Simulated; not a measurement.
def2 core potentials replace the inner electrons of Te. The geometry has C3v symmetry (within 0.05 Å) and had no frequency check at the DFT level, so a distortion to lower symmetry isn't ruled out.

Species: TeSi28H36 (central Si replaced) (charge 0, multiplicity 1).

All values below come from an electronic-structure code with PBE-D3(BJ)/def2-SVP. No frequencies were computed at this level.

Input:
```yaml
crystal:
  periodic: [false, false, false]
  atoms:
    - { symbol: Te, position_ang: [-0.04943, 0.049651, -0.051012] }
    - { symbol: Si, position_ang: [-1.457814, -1.522795, 1.521925] }
    - { symbol: Si, position_ang: [-2.453273, 2.455505, -2.455172] }
    - { symbol: Si, position_ang: [1.522581, -1.523184, -1.458978] }
    - { symbol: Si, position_ang: [1.523285, 1.456374, 1.522522] }
    - { symbol: Si, position_ang: [-2.737565, -2.728998, -0.075441] }
    - { symbol: Si, position_ang: [-2.864498, 0.144624, -2.867034] }
    - { symbol: Si, position_ang: [-2.736571, 0.07441, 2.729295] }
    - { symbol: Si, position_ang: [-2.865693, 2.865927, -0.144179] }
    - { symbol: Si, position_ang: [-0.074504, -2.730176, -2.738396] }
    - { symbol: Si, position_ang: [0.100553, -2.79637, 2.793247] }
    - { symbol: Si, position_ang: [-0.142002, 2.866967, -2.864743] }
    - { symbol: Si, position_ang: [-0.073445, 2.737042, 2.728584] }
    - { symbol: Si, position_ang: [2.794837, -2.795557, 0.099834] }
    - { symbol: Si, position_ang: [2.729691, 0.073536, -2.738805] }
    - { symbol: Si, position_ang: [2.794316, -0.103061, 2.795082] }
    - { symbol: Si, position_ang: [2.732132, 2.734772, -0.073903] }
    - { symbol: Si, position_ang: [-4.024237, -1.393678, -1.512111] }
    - { symbol: Si, position_ang: [-4.024397, 1.515161, 1.399093] }
    - { symbol: Si, position_ang: [-1.45181, -4.114752, -1.452132] }
    - { symbol: Si, position_ang: [-1.512464, -1.396993, -4.025914] }
    - { symbol: Si, position_ang: [-1.448677, 1.449788, 4.11444] }
    - { symbol: Si, position_ang: [-1.514585, 4.024689, 1.398635] }
    - { symbol: Si, position_ang: [1.529604, -4.161963, 1.527999] }
    - { symbol: Si, position_ang: [1.529602, -1.532835, 4.160302] }
    - { symbol: Si, position_ang: [1.398001, 1.514228, -4.024886] }
    - { symbol: Si, position_ang: [1.397643, 4.024048, -1.508958] }
    - { symbol: Si, position_ang: [4.160526, -1.53159, 1.529898] }
    - { symbol: Si, position_ang: [4.116129, 1.448314, -1.451716] }
    - { symbol: H, position_ang: [-3.536056, -3.567443, 0.849632] }
    - { symbol: H, position_ang: [-3.917698, 0.312849, -3.920128] }
    - { symbol: H, position_ang: [-3.534568, -0.851319, 3.567513] }
    - { symbol: H, position_ang: [-3.918936, 3.918904, -0.313222] }
    - { symbol: H, position_ang: [0.850717, -3.568923, -3.536386] }
    - { symbol: H, position_ang: [-0.787394, -3.63288, 3.628787] }
    - { symbol: H, position_ang: [-0.309405, 3.921431, -3.916704] }
    - { symbol: H, position_ang: [0.852411, 3.535226, 3.566492] }
    - { symbol: H, position_ang: [3.631374, -3.631668, -0.787576] }
    - { symbol: H, position_ang: [3.567311, -0.851917, -3.537742] }
    - { symbol: H, position_ang: [3.630538, 0.784004, 3.63185] }
    - { symbol: H, position_ang: [3.571565, 3.531564, 0.851736] }
    - { symbol: H, position_ang: [-4.793681, -2.382648, -2.296236] }
    - { symbol: H, position_ang: [-5.090222, -0.746162, -0.740992] }
    - { symbol: H, position_ang: [-5.100507, 0.750138, 0.761111] }
    - { symbol: H, position_ang: [-4.7815, 2.304949, 2.393388] }
    - { symbol: H, position_ang: [-2.348562, -4.863023, -2.348865] }
    - { symbol: H, position_ang: [-0.750705, -5.195936, -0.750375] }
    - { symbol: H, position_ang: [-2.29925, -2.388077, -4.790101] }
    - { symbol: H, position_ang: [-0.74382, -0.753891, -5.096386] }
    - { symbol: H, position_ang: [-2.344502, 2.345687, 4.864728] }
    - { symbol: H, position_ang: [-0.746019, 0.747343, 5.194181] }
    - { symbol: H, position_ang: [-2.304112, 4.781861, 2.393078] }
    - { symbol: H, position_ang: [-0.750076, 5.100785, 0.760046] }
    - { symbol: H, position_ang: [0.845816, -5.261366, 0.843655] }
    - { symbol: H, position_ang: [2.442053, -4.875769, 2.440748] }
    - { symbol: H, position_ang: [0.846061, -0.850046, 5.260804] }
    - { symbol: H, position_ang: [2.442473, -2.446315, 4.872643] }
    - { symbol: H, position_ang: [0.753919, 0.747738, -5.096289] }
    - { symbol: H, position_ang: [2.390126, 2.300697, -4.788053] }
    - { symbol: H, position_ang: [0.751676, 5.090035, -0.736523] }
    - { symbol: H, position_ang: [2.387153, 4.793156, -2.292755] }
    - { symbol: H, position_ang: [4.873435, -2.44503, 2.442361] }
    - { symbol: H, position_ang: [5.260588, -0.847544, 0.84687] }
    - { symbol: H, position_ang: [5.19664, 0.745355, -0.75078] }
    - { symbol: H, position_ang: [4.865224, 2.34505, -2.347784] }
basis:
  gaussian: { orbitals: def2-svp }
hamiltonian:
  xc: pbe
  dispersion: d3bj
relax:
  max_steps: 150
  f_tol: 0.02
scf:
  lower_state_search: light
```

Output:

```
Functional definition: PBE
7896 factors; their error is unknown
mean field evaluation 1: about -228266.0031 eV, gradient 5.0e1 eV
mean field evaluation 2: about -228198.5608 eV, gradient 1.5e2 eV
mean field evaluation 4: about -228270.1152 eV, gradient 3.7e1 eV
mean field evaluation 8: about -228276.6254 eV, gradient 4.4e-1 eV
mean field evaluation 16: about -228275.7490 eV, gradient 1.9e-2 eV
mean field -228275.74897484 eV, -8388.9790439654 hartree, gradient 2.3e-5 eV, S^2 0.000000; 1 other end points of the search recorded, 0 dependent functions left out
reference -228275.74907092 eV, -8388.9790474964 hartree; 226, 226 occupied and 484, 484 virtual orbitals, 7896 factors
relax step   1: F+E_penalty+E_count = -228280.95391213 eV  Δ(F+E_penalty+E_count) = +0.000e0 eV  max|allowed force component| = 5.300e-1 eV/Å  Δτ_max = 0.0000 Å  (51 SCF iters, accepted)
these checks for a lower state are left out or cut short: starts, cluster_reference, orbital_swaps, neighbouring_geometries, increment
7896 factors; their error is unknown
mean field evaluation 32: about -228276.5887 eV, gradient 6.7e-1 eV
mean field -228276.59517803 eV, -8389.0101413592 hartree, gradient 2.0e-5 eV, S^2 0.000000; 0 other end points of the search recorded, 0 dependent functions left out
reference -228276.59527440 eV, -8389.0101449006 hartree; 226, 226 occupied and 484, 484 virtual orbitals, 7896 factors
relax step   2: F+E_penalty+E_count = -228281.84495135 eV  Δ(F+E_penalty+E_count) = -8.910e-1 eV  max|allowed force component| = 2.135e-1 eV/Å  Δτ_max = 0.1970 Å  (40 SCF iters, accepted)
these checks for a lower state are left out or cut short: starts, cluster_reference, orbital_swaps, neighbouring_geometries, increment
7896 factors; their error is unknown
mean field -228276.68260808 eV, -8389.0133543540 hartree, gradient 1.5e-5 eV, S^2 0.000000; 0 other end points of the search recorded, 0 dependent functions left out
reference -228276.68270454 eV, -8389.0133578991 hartree; 226, 226 occupied and 484, 484 virtual orbitals, 7896 factors
relax step   3: F+E_penalty+E_count = -228281.93792049 eV  Δ(F+E_penalty+E_count) = -9.297e-2 eV  max|allowed force component| = 1.002e-1 eV/Å  Δτ_max = 0.0660 Å  (36 SCF iters, accepted)
these checks for a lower state are left out or cut short: starts, cluster_reference, orbital_swaps, neighbouring_geometries, increment
7896 factors; their error is unknown
mean field -228276.68236402 eV, -8389.0133453851 hartree, gradient 1.1e-5 eV, S^2 0.000000; 0 other end points of the search recorded, 0 dependent functions left out
reference -228276.68246038 eV, -8389.0133489260 hartree; 226, 226 occupied and 484, 484 virtual orbitals, 7896 factors
relax step   4: F+E_penalty+E_count = -228281.95612170 eV  Δ(F+E_penalty+E_count) = -1.820e-2 eV  max|allowed force component| = 4.763e-2 eV/Å  Δτ_max = 0.0371 Å  (36 SCF iters, accepted)
these checks for a lower state are left out or cut short: starts, cluster_reference, orbital_swaps, neighbouring_geometries, increment
7896 factors; their error is unknown
mean field -228276.68519422 eV, -8389.0134493931 hartree, gradient 1.1e-5 eV, S^2 0.000000; 0 other end points of the search recorded, 0 dependent functions left out
reference -228276.68529057 eV, -8389.0134529339 hartree; 226, 226 occupied and 484, 484 virtual orbitals, 7896 factors
relax step   5: F+E_penalty+E_count = -228281.96443597 eV  Δ(F+E_penalty+E_count) = -8.314e-3 eV  max|allowed force component| = 3.046e-2 eV/Å  Δτ_max = 0.0353 Å  (36 SCF iters, accepted)
these checks for a lower state are left out or cut short: starts, cluster_reference, orbital_swaps, neighbouring_geometries, increment
7896 factors; their error is unknown
mean field evaluation 64: about -228276.6816 eV, gradient 2.0e-5 eV
mean field -228276.68158668 eV, -8389.0133168185 hartree, gradient 2.0e-5 eV, S^2 0.000000; 0 other end points of the search recorded, 0 dependent functions left out
reference -228276.68168299 eV, -8389.0133203577 hartree; 226, 226 occupied and 484, 484 virtual orbitals, 7896 factors
relax step   6: F+E_penalty+E_count = -228281.96379649 eV  Δ(F+E_penalty+E_count) = +6.395e-4 eV  max|allowed force component| = 3.695e-2 eV/Å  Δτ_max = 0.0435 Å  (36 SCF iters, rejected (line search))
these checks for a lower state are left out or cut short: starts, cluster_reference, orbital_swaps, neighbouring_geometries, increment
7896 factors; their error is unknown
mean field -228276.68609667 eV, -8389.0134825573 hartree, gradient 1.1e-5 eV, S^2 0.000000; 0 other end points of the search recorded, 0 dependent functions left out
reference -228276.68619301 eV, -8389.0134860977 hartree; 226, 226 occupied and 484, 484 virtual orbitals, 7896 factors
relax step   7: F+E_penalty+E_count = -228281.96616864 eV  Δ(F+E_penalty+E_count) = -1.733e-3 eV  max|allowed force component| = 9.543e-3 eV/Å  Δτ_max = 0.0217 Å  (37 SCF iters, accepted)
7896 factors; their error is unknown
mean field evaluation 96: about -228276.6861 eV, gradient 1.2e-3 eV
mean field -228276.68609667 eV, -8389.0134825573 hartree, gradient 1.2e-5 eV, S^2 0.000000; 4 other end points of the search recorded, 0 dependent functions left out
reference -228276.68619301 eV, -8389.0134860977 hartree; 226, 226 occupied and 484, 484 virtual orbitals, 7896 factors
Total energy: -228281.96626498 eV, -8389.2075251637 hartree
Atom 0 at    -0.187943     0.188349    -0.187790 Å, force     0.003750     0.003436     0.006328 eV/Å
Atom 1 at    -1.383012    -1.460313     1.460190 Å, force     0.007330     0.002566    -0.002612 eV/Å
Atom 2 at    -2.391426     2.392774    -2.392790 Å, force    -0.003382     0.003827    -0.003053 eV/Å
Atom 3 at     1.459716    -1.459489    -1.383221 Å, force    -0.000725     0.000377     0.006105 eV/Å
Atom 4 at     1.461789     1.381996     1.461643 Å, force    -0.006243    -0.009543    -0.005828 eV/Å
Atom 5 at    -2.715390    -2.720864    -0.013924 Å, force    -0.004721    -0.006483     0.001909 eV/Å
Atom 6 at    -2.872572     0.111794    -2.874319 Å, force     0.001169     0.007717     0.000321 eV/Å
Atom 7 at    -2.713919     0.013087     2.723048 Å, force    -0.004469    -0.002736     0.004808 eV/Å
Atom 8 at    -2.871718     2.871691    -0.110923 Å, force    -0.000968     0.000366    -0.007651 eV/Å
Atom 9 at    -0.013571    -2.721448    -2.715185 Å, force     0.002583    -0.005063    -0.004097 eV/Å
Atom 10 at     0.069388    -2.769430     2.767586 Å, force    -0.003759    -0.005545     0.004733 eV/Å
Atom 11 at    -0.109713     2.872998    -2.872122 Å, force    -0.007645    -0.000937    -0.000647 eV/Å
Atom 12 at    -0.011884     2.714135     2.722694 Å, force     0.002116     0.004810     0.006193 eV/Å
Atom 13 at     2.768128    -2.767982     0.068942 Å, force     0.004210    -0.004729    -0.003752 eV/Å
Atom 14 at     2.722251     0.013121    -2.715344 Å, force     0.004201    -0.002748    -0.003714 eV/Å
Atom 15 at     2.768784    -0.071375     2.769942 Å, force     0.006343     0.003261     0.005418 eV/Å
Atom 16 at     2.723914     2.712860    -0.012222 Å, force     0.006740     0.005798     0.000835 eV/Å
Atom 17 at    -4.030320    -1.413173    -1.476349 Å, force    -0.006717     0.002224     0.000449 eV/Å
Atom 18 at    -4.029060     1.477829     1.418356 Å, force    -0.006151    -0.001430    -0.001887 eV/Å
Atom 19 at    -1.437372    -4.097896    -1.437163 Å, force    -0.001103    -0.005003    -0.002393 eV/Å
Atom 20 at    -1.476368    -1.415431    -4.031300 Å, force     0.000590     0.001316    -0.005840 eV/Å
Atom 21 at    -1.433363     1.434354     4.099541 Å, force    -0.001554     0.000945     0.006129 eV/Å
Atom 22 at    -1.477064     4.028630     1.417886 Å, force     0.001862     0.006058    -0.002050 eV/Å
Atom 23 at     1.515937    -4.142649     1.514700 Å, force     0.001330    -0.006964     0.000739 eV/Å
Atom 24 at     1.517597    -1.520155     4.142457 Å, force     0.000607    -0.000965     0.007783 eV/Å
Atom 25 at     1.417120     1.477481    -4.030430 Å, force    -0.001060    -0.002145    -0.004910 eV/Å
Atom 26 at     1.416544     4.028802    -1.473842 Å, force    -0.002657     0.006186     0.000321 eV/Å
Atom 27 at     4.142180    -1.518210     1.517516 Å, force     0.007397    -0.001603     0.000217 eV/Å
Atom 28 at     4.099824     1.434151    -1.435717 Å, force     0.004942     0.000728    -0.002032 eV/Å
Atom 29 at    -3.583294    -3.569223     0.888911 Å, force     0.002989     0.002482    -0.001250 eV/Å
Atom 30 at    -3.946347     0.200892    -3.948276 Å, force     0.000994     0.000691     0.001629 eV/Å
Atom 31 at    -3.580809    -0.890668     3.571368 Å, force     0.002414     0.001322    -0.001470 eV/Å
Atom 32 at    -3.945469     3.945653    -0.199360 Å, force     0.000183     0.000117    -0.000258 eV/Å
Atom 33 at     0.890519    -3.569565    -3.581932 Å, force    -0.001494     0.001244     0.002453 eV/Å
Atom 34 at    -0.839579    -3.624956     3.621829 Å, force     0.002195     0.003334    -0.003017 eV/Å
Atom 35 at    -0.197717     3.947629    -3.945221 Å, force    -0.000944     0.000296     0.001026 eV/Å
Atom 36 at     0.891264     3.581600     3.571167 Å, force    -0.001697    -0.002702    -0.002430 eV/Å
Atom 37 at     3.623023    -3.622562    -0.840288 Å, force    -0.003054     0.003186     0.002057 eV/Å
Atom 38 at     3.569542    -0.891511    -3.582317 Å, force    -0.001115     0.001461     0.002436 eV/Å
Atom 39 at     3.624158     0.836488     3.625516 Å, force    -0.003634    -0.001935    -0.003270 eV/Å
Atom 40 at     3.572929     3.580382     0.890412 Å, force    -0.002944    -0.003445    -0.001396 eV/Å
Atom 41 at    -4.636550    -2.452534    -2.394203 Å, force     0.004152    -0.000122     0.002040 eV/Å
Atom 42 at    -5.165009    -0.788565    -0.710762 Å, force     0.004863    -0.003647    -0.005791 eV/Å
Atom 43 at    -5.168918     0.715437     0.799453 Å, force     0.004077     0.004859     0.003124 eV/Å
Atom 44 at    -4.627708     2.398978     2.459242 Å, force     0.003662    -0.001461    -0.001154 eV/Å
Atom 45 at    -2.403537    -4.739134    -2.403982 Å, force     0.000003     0.001183     0.000743 eV/Å
Atom 46 at    -0.709004    -5.193925    -0.708409 Å, force    -0.004121     0.003716    -0.003725 eV/Å
Atom 47 at    -2.395470    -2.455701    -4.634139 Å, force     0.001772     0.000385     0.003969 eV/Å
Atom 48 at    -0.712013    -0.793681    -5.168357 Å, force    -0.005585    -0.003137     0.004857 eV/Å
Atom 49 at    -2.398562     2.399758     4.744331 Å, force     0.000690    -0.000386    -0.000937 eV/Å
Atom 50 at    -0.702913     0.703651     5.192812 Å, force    -0.003286     0.003083    -0.002860 eV/Å
Atom 51 at    -2.397085     4.627921     2.459444 Å, force     0.001584    -0.003731    -0.001408 eV/Å
Atom 52 at    -0.714296     5.167761     0.798254 Å, force    -0.005505    -0.002756     0.003189 eV/Å
Atom 53 at     0.796273    -5.246980     0.794237 Å, force     0.001943    -0.000118     0.002129 eV/Å
Atom 54 at     2.490837    -4.759690     2.489291 Å, force    -0.001814     0.001823    -0.001607 eV/Å
Atom 55 at     0.799635    -0.803297     5.250299 Å, force     0.002132    -0.001923    -0.001076 eV/Å
Atom 56 at     2.493357    -2.496733     4.754991 Å, force    -0.001737     0.001643    -0.002299 eV/Å
Atom 57 at     0.795109     0.713546    -5.167587 Å, force     0.003234     0.005735     0.003919 eV/Å
Atom 58 at     2.458063     2.396167    -4.632705 Å, force    -0.001409    -0.000723     0.003831 eV/Å
Atom 59 at     0.792962     5.163070    -0.706908 Å, force     0.004011    -0.003583    -0.005958 eV/Å
Atom 60 at     2.455752     4.635051    -2.391868 Å, force     0.000150    -0.004301     0.001987 eV/Å
Atom 61 at     4.756414    -2.494906     2.492060 Å, force    -0.002050     0.001750    -0.001499 eV/Å
Atom 62 at     5.248622    -0.799610     0.799149 Å, force    -0.000694    -0.001794     0.002526 eV/Å
Atom 63 at     5.194117     0.703327    -0.706904 Å, force    -0.002983     0.003613    -0.003300 eV/Å
Atom 64 at     4.743230     2.400193    -2.401207 Å, force    -0.000998     0.000123     0.000965 eV/Å
Dipole moment:     0.782299    -0.782382     0.781904 e Å
```

Cost: about 24 core-minutes (a rough figure).
